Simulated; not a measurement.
Values are calculated unless marked as measured or tabulated.
Problem. Coulomb parameter of the 4f shell of the holmium ion Ho2+ in the model configuration [Xe] 4f10 6s1, as a second difference U = [E(n + 0.5) + E(n - 0.5) - 2 E(n)] / (0.5)^2 with all orbitals relaxed. "Bare": the charge of the atom changes with n. "Screened": the 6s shell takes up the change at fixed total charge, which measures U(4f,4f) + U(6s,6s) - 2 U(4f,6s). Level of theory: Dirac Kohn-Sham, PBE, spin-unpolarised, spherical densities, point nucleus; open shells are shared between the two j in proportion to 2j + 1 (a radial shooting solver on a logarithmic mesh with Libxc functionals). Estimate both.

Solution. U(bare) = 18.135 eV, U(screened by 6s) = 7.643 eV.

Time and hardware: 5 timed runs behind this took 0.12 to 0.14 s of wall time each (median 0.13 s), on one thread (processor not recorded).
